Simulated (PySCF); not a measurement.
F4Ge, charge -1, doublet, at a GFN2-xTB geometry (a state made from the parent by changing its charge; the spin is typed, not shown lowest); WB97X/6-31G* (PySCF).

A correct input:

Here is a job for PySCF.
```python
from pyscf import gto, scf, dft

mol = gto.Mole()
mol.atom = '''
    F     1.43484093   -1.19785115   -0.12485680
    Ge   -0.08011673    0.06688401    0.00697159
    F     0.96042394    1.93370305   -0.00581249
    F    -1.17003793   -0.43524924   -1.76159722
    F    -0.94036746   -0.53841247    1.86747864
'''
mol.basis = '6-31g*'
mol.charge = -1
mol.spin = 1
mol.verbose = 4
mol.build()

mf = dft.UKS(mol)
mf.xc = 'wb97x'
mf.kernel()
mf.analyze()
```

It converges to -2476.11235 Eh.

Edit:
```diff
 mol.basis = '6-31g*'
-mol.charge = -1
 mol.spin = 1
```

**Question.** Predict the outcome of the edited job.

**Answer.** The charge was left out. The program stops before any SCF cycle: `RuntimeError: Electron number 68 and spin 1 are not consistent`.

Edit:
```diff
-    F     0.96042394    1.93370305   -0.00581249
+F     0.96042394    1.93370305
```

**Question.** What does the program do after this edit?

**Answer.** The z coordinate of atom 3 was lost. The program stops before any SCF cycle: `ValueError: Coordinates error in F     0.96042394    1.93370305`.

Edit:
```diff
 mol.charge = -1
-mol.spin = 1
+mol.spin = 3
 mol.build()
```

**Question.** What happens when this is run?

**Answer.** The spin was typed as 3, another state of the same parity. The run doesn't converge: `SCF not converged.`.

Edit:
```diff
 mf = dft.UKS(mol)
-mf.xc = 'wb97x'
+mf0 = mf
+mf = mf0.density_fit(auxbasis='def2-universal-jkfit')
+mf0.xc = 'wb97x'
 mf.kernel()
```

**Question.** What happens when this is run?

**Answer.** xc was set on the first object after density_fit() had made a second one. The run ends without an error, but with the wrong result: -2470.48300 Eh against -2476.11235 Eh for the correct input (5.63 Eh). Signs: functional in use LDA,VWN in place of wb97x; <S^2> 0.75 in place of 0.77.

Edit:
```diff
-mf = dft.UKS(mol)
+mf = dft.RKS(mol)
 mf.xc = 'wb97x'
```

**Question.** What does the program do after this edit?

**Answer.** A restricted method was typed for an open shell. The run ends without an error, but with the result of another method (restricted open-shell): -2476.10894 Eh against -2476.11235 Eh for the correct input (2.14 kcal/mol). Signs: <S^2> 0.75 in place of 0.77.
